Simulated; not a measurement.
Values are calculated unless marked as measured or tabulated.
Species: Cf2+. Configuration: [Rn] 5f10. Level of theory: scalar-relativistic Kohn-Sham, PBE, spin-unpolarised, spherical densities, finite nucleus; Fermi nuclear charge, rms radius 5.84 fm (estimated from 0.836 A^(1/3) + 0.57 fm) (a radial shooting solver on a logarithmic mesh with Libxc functionals).

Unscreened Slater integrals over Kohn-Sham orbitals (cm^-1).

F0(5f,5f): 170570
F2(5f,5f): 83265
F4(5f,5f): 53941
F6(5f,5f): 39460
F0(5f,6p): 135460
F2(5f,6p): 59320
G2(5f,6p): 39625
G4(5f,6p): 28949
F0(5f,6s): 158110
G3(5f,6s): 49460
F0(5f,5d): 201680
F2(5f,5d): 94812
F4(5f,5d): 60989
G1(5f,5d): 112680
G3(5f,5d): 69579
G5(5f,5d): 49651
F0(6p,6p): 120170
F2(6p,6p): 65560
F0(6p,6s): 132460
G1(6p,6s): 80740
F0(6p,5d): 147640
F2(6p,5d): 47412
G1(6p,5d): 13293
G3(6p,5d): 12733
F0(6s,6s): 151440
F0(6s,5d): 178820
G2(6s,5d): 30349
F0(5d,5d): 255000
F2(5d,5d): 134840
F4(5d,5d): 91985

Derived for the open shells (J is the average intra-shell exchange parameter used in DFT+U). 5f: F4/F2 = 0.648, F6/F2 = 0.474, J = (286 F2 + 195 F4 + 250 F6)/6435 = 6868 cm^-1.

Timing: the run behind this took 0.19 s on one thread (processor not recorded).
